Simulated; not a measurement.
All-electron atom: the mendelevium ion Md54+ in [Kr] 4d10 4f1.

Calculated with a radial shooting solver on a logarithmic mesh with Libxc functionals: non-relativistic Kohn-Sham, LB94 model potential, spin-polarised, spherical densities, point nucleus; open shells are filled with parallel spins first (spin-orbit coupling, left out, can overturn this in heavy ions); relativity is left out, which matters for an element this heavy.

Energy parts (eV):
part                   energy
kinetic             816043.38
electron-nucleus  -1795539.47
Hartree             174690.11
(The LB94 potential has no energy functional, so no total or exchange-correlation energy is given.)

Orbitals (lengths in bohr, moments of r in powers of bohr; r(max) is where P^2 peaks; r(90%) holds 90 % of the orbital's charge):
| orbital | occ. | eigenvalue (eV) | r(max) | r(90%) |
|---|---|---|---|---|
| 1s down | 1 | -124931.5 | 0.009937 | 0.0266 |
| 1s up | 1 | -124931.5 | 0.009937 | 0.0266 |
| 2s down | 1 | -24347.65 | 0.05360 | 0.0953 |
| 2s up | 1 | -24347.53 | 0.05360 | 0.0953 |
| 2p down | 3 | -23720.61 | 0.04142 | 0.0845 |
| 2p up | 3 | -23720.53 | 0.04142 | 0.0845 |
| 3s up | 1 | -8291.036 | 0.1433 | 0.221 |
| 3s down | 1 | -8290.263 | 0.1433 | 0.221 |
| 3p up | 3 | -7985.580 | 0.1340 | 0.213 |
| 3p down | 3 | -7984.989 | 0.1340 | 0.213 |
| 3d up | 5 | -7416.382 | 0.1040 | 0.190 |
| 3d down | 5 | -7416.160 | 0.1040 | 0.190 |
| 4s up | 1 | -3842.821 | 0.2973 | 0.425 |
| 4s down | 1 | -3840.281 | 0.2973 | 0.425 |
| 4p up | 3 | -3698.127 | 0.2918 | 0.423 |
| 4p down | 3 | -3695.516 | 0.2919 | 0.423 |
| 4d up | 5 | -3435.685 | 0.2750 | 0.414 |
| 4d down | 5 | -3432.936 | 0.2751 | 0.414 |
| 4f up | 1 | -3103.872 | 0.2200 | 0.380 |
| 4f down | 0 | -3101.267 | 0.2199 | 0.380 |
| 5s up | 0 | -2231.797 | 0.5271 | 0.706 |
| 5s down | 0 | -2230.808 | 0.5273 | 0.706 |
| 5p up | 0 | -2160.456 | 0.5274 | 0.710 |
| 5p down | 0 | -2159.474 | 0.5275 | 0.710 |

The highest occupied level is 4f up at -3103.9 eV. The density falls to 0.001 e/bohr^3 at r = 0.83 bohr. For comparison, the ionisation energy in NIST's Atomic Spectra Database is 3050 eV (theoretical). In exact Kohn-Sham theory the highest level is minus the ionisation energy, but local and semilocal functionals leave it too shallow, through self-interaction and a potential that decays too fast; potentials with the right tail come closer. Summed over all electrons, <r^2> = 2.207 bohr^2, which gives a Langevin (diamagnetic) susceptibility term of -1.75 x 10^-6 cm^3/mol. The spin density at the nucleus is -0.171 e/bohr^3 (1s 0.013, 2s 0.239, 3s -4.210, 4s 3.787). The electron density at the nucleus is 7.46e+05 e/bohr^3. Spin moment in Bohr magnetons: 1.

The calculation behind this took 0.17 s of wall time on one thread (processor not recorded).
